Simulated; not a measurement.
All-electron atom: Lr LXXXIII in [Ar] 3d3 (the NIST ground configuration).

Calculated with a radial shooting solver on a logarithmic mesh with Libxc functionals: scalar-relativistic Kohn-Sham, PBE, spin-unpolarised, spherical densities, point nucleus.

Energy parts (Ry):
total: -58414.7186
kinetic: 76856.3238
electron-nucleus: -140258.7133
Hartree: 5601.1577
exchange-correlation: -613.4868

Orbitals (lengths in bohr, moments of r in powers of bohr; r(max) is where P^2 peaks):
orbital,occ.,eigenvalue (Ry),<r>,<r^4>,<r^2>,r(max)
1s,2,-11878.02,0.01137,1.030e-07,0.0001854,0.006451
2s,2,-2740.716,0.04752,0.00001294,0.002701,0.03992
2p,6,-2272.596,0.04599,0.00001347,0.002596,0.03553
3s,2,-1049.604,0.1189,0.0003911,0.01621,0.1117
3p,6,-918.1776,0.1240,0.0004868,0.01783,0.1164
3d,3,-837.9232,0.1119,0.0003484,0.01447,0.09440

The highest occupied level is 3d at -11400.5 eV. For comparison, the ionisation energy in NIST's Atomic Spectra Database is 11680 eV (theoretical). In exact Kohn-Sham theory the highest level is minus the ionisation energy, but local and semilocal functionals leave it too shallow, through self-interaction and a potential that decays too fast; potentials with the right tail come closer.

Beside tabulated values, note that spin-unpolarised runs miss the spin-polarisation part of the exchange energy of open shells, and scalar-relativistic runs lack spin-orbit coupling.

Time and hardware: the calculation behind this needed 0.08 s of wall time on one thread (processor not recorded).
